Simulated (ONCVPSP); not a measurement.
# LDA (Perdew-Zunger) ONCV dataset for Er (Z = 68), fully relativistic all-electron reference.

```
Element                 : Er
Generator               : ONCVPSP 4.0.1
Type                    : optimised norm-conserving Vanderbilt (ONCV)
Functional              : LDA (Perdew-Zunger)
Relativity              : fully relativistic
Frozen core             : [Kr] 4d10
Valence charge          : 22
Reference configuration : 4f12 5s2 5p6 6s2
Partial waves           : 5s+6s: rc 1.65 bohr, ncon 3, nbas 7, qcut 7.2 1/bohr, 2 projectors; 5p: rc 2.20 bohr, ncon 4, nbas 7, qcut 7.2 1/bohr, 2 projectors, debl 0.4 Ha; d scattering state at 0.19 Ha: rc 2.05 bohr, ncon 4, nbas 7, qcut 4.3 1/bohr, 2 projectors, debl 4 Ha; 4f: rc 0.65 bohr, ncon 4, nbas 9, qcut 17.3 1/bohr, local
Local potential         : the f channel
Core correction         : none
```

Open shells are filled in proportion to 2j + 1.

All-electron outer shells of the reference configuration (LDA (Perdew-Zunger), scalar-relativistic, ld1.x):

| shell | level (eV) | outermost node (bohr) | outermost maximum (bohr) |
| --- | --- | --- | --- |
| 5s | -52.01 | 0.60 | 1.11 |
| 5p | -26.52 | 0.65 | 1.28 |
| 6s | -3.99 | 1.52 | 3.30 |
| 4f | -3.35 | – | 0.51 |

Question: Is a potential produced?

Answer: No. ONCVPSP 4.0.1 stopped with "oncvpsp_r: lschvkbb convergence ERROR, n= 4 l= 3": the bound-state solver with the separable projectors failed.

Run time: the ONCVPSP run behind this lasted 2.4 s of wall time on one thread (processor not recorded).
